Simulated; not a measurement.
MoMe6 (C₆H₁₈Mo), relaxed as a singlet with RKS r2SCAN-D4/def2-SVP, starting from the GFN2-xTB geometry. Force threshold 0.02 eV/Å.

In the def2 sets Mo takes a core potential; there is no spin–orbit coupling.

Start:

```xyz
25

Mo   -0.130    0.133   -0.039
C     0.034   -2.044   -0.381
H     0.885   -2.590    0.020
H     0.061   -2.183   -1.469
H    -0.861   -2.554   -0.008
C    -2.018   -0.366   -0.980
H    -2.008   -0.929   -1.919
H    -2.482    0.606   -1.209
H    -2.711   -0.889   -0.308
C     1.998   -0.171   -0.549
H     2.508   -1.074   -0.224
H     2.540    0.671   -0.100
H     2.142   -0.109   -1.633
C     0.295    1.775   -1.388
H     0.329    1.455   -2.438
H     1.181    2.395   -1.221
H    -0.573    2.446   -1.296
C     0.767   -0.642    1.826
H     1.153    0.182    2.435
H     1.560   -1.384    1.776
H    -0.055   -1.105    2.387
C    -1.013    1.385    1.494
H    -1.461    0.917    2.376
H    -1.826    1.925    0.984
H    -0.317    2.150    1.865
```

Task: Estimate the energy that the relaxation releases and the steps that it takes.

Result: 22.2 kJ/mol, in 6 steps; 28 s on 4 threads of Arm Neoverse V2 on a shared host. No frequencies were taken in this run, so the end may be a saddle point.

Task: Does the start keep its bonding?

Result: By distances, no bond broke or formed. The bond that changes most is Mo1–C6, from 2.17 to 2.11 Å (atoms count from 1).

Task: Predict the relaxed structure.

Result: 
```xyz
25

Mo   -0.155    0.158   -0.048
C     0.028   -1.995   -0.375
H     0.901   -2.495    0.062
H     0.069   -2.096   -1.474
H    -0.892   -2.486   -0.015
C    -1.984   -0.382   -0.962
H    -1.942   -0.963   -1.894
H    -2.419    0.614   -1.179
H    -2.643   -0.898   -0.243
C     1.949   -0.162   -0.542
H     2.410   -1.094   -0.192
H     2.464    0.694   -0.070
H     2.073   -0.081   -1.635
C     0.312    1.742   -1.369
H     0.351    1.373   -2.408
H     1.208    2.344   -1.165
H    -0.585    2.385   -1.263
C     0.746   -0.622    1.784
H     1.117    0.225    2.385
H     1.545   -1.365    1.673
H    -0.103   -1.083    2.320
C    -0.986    1.354    1.485
H    -1.428    0.849    2.356
H    -1.786    1.889    0.935
H    -0.249    2.098    1.833
```
Bond lengths: 6 × C–Mo 2.11 to 2.19 Å; 18 × C–H 1.10 to 1.11 Å.
